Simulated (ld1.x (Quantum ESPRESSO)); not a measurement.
Th (Z = 90): one change to a TM potential, before and after

```json
{"Element": "thorium (Th)", "Generator": "ld1.x (Quantum ESPRESSO) 7.5", "Type": "norm-conserving Troullier–Martins (Kleinman–Bylander form)", "Functional": "PBE", "Relativity": "scalar-relativistic", "Frozen core": "[Rn]", "Valence charge": "4", "Reference configuration": "5f0 6d2 7s2 7p0", "Partial waves": "7p (bound, empty): rc 3.45 bohr; 6d (bound): rc 3.15 bohr; 5f (bound, empty): rc 2.00 bohr; 7s (bound): rc 2.95 bohr", "Local potential": "the s channel", "Core correction": "none"}
```

All-electron outer shells of the reference configuration (PBE, scalar-relativistic, ld1.x):

| shell | level (eV) | outermost node (bohr) | outermost maximum (bohr) |
| --- | --- | --- | --- |
| 6s | -45.89 | 0.81 | 1.42 |
| 6p | -23.33 | 0.93 | 1.67 |
| 7s | -4.41 | 1.82 | 3.53 |
| 5f | -3.80 | 0.46 | 1.15 |
| 6d | -3.08 | 1.13 | 2.43 |
| 7p | -1.25 | 2.27 | 4.89 |

Change: wave 6d (bound): rc 3.15 bohr becomes 6d (bound): rc 4.74 bohr.

Cutoffs: the cutoffs (Ry, on a coarse ladder) from which the occupation-weighted sum of valence levels, in a spherical-Bessel basis at the reference potential, stays within 10 and 1 mRy of its value at 400 Ry; they do not see the model core or the augmentation charge, which bear on the density cutoff. Errors are all-electron minus pseudo energies relative to the spin-unpolarised reference configuration.

**Question.** How do hardness, ghosts and transferability respond?

**Answer.** The potential gets neither clearly harder nor softer (8 Ry and 18 Ry → 8 Ry and 18 Ry); of the 7 tests that both files solve, the error grows in 1 and shrinks in 3 by more than 15 % and 0.3 meV (median size 16.4 → 6.9 meV); neither file shows a bound ghost.

| quantity | base | changed |
| --- | --- | --- |
| cutoff, loose | 8 Ry | 8 Ry |
| cutoff, tight | 18 Ry | 18 Ry |
| bound ghosts | none | none |
| error for 5f0 6d2 7s1 7p0, meV [ΔE 6.89 eV] | +0.4 | -0.7 |
| error for 5f0 6d2 7s0 7p0, meV [ΔE 19.07 eV] | +61 | +45 |
| error for 5f0 6d1 7s0 7p0, meV [ΔE 37.89 eV] | +162 | +170 |
| error for 5f0 6d2 7s1 7p1, meV [ΔE 3.26 eV] | +1.1 | -0.6 |
| error for 5f0 6d2.5 7s1.5 7p0, meV [ΔE 0.69 eV] | +4.1 | +6.4 |
| error for 5f0 6d2 7s0 7p1, meV [ΔE 10.90 eV] | +16 | +6.9 |
| error for 5f1 6d2 7s0 7p0, meV [ΔE 7.96 eV] | +1004 | +1102 |

Base: The cutoffs count occupied waves only; the empty 5f level needs 60 Ry at the loose tolerance. Changed file: The cutoffs count occupied waves only; the empty 5f level needs 60 Ry at the loose tolerance.

Cost: two timed runs behind this took 2.3 s of wall time each, on one thread (processor not recorded).
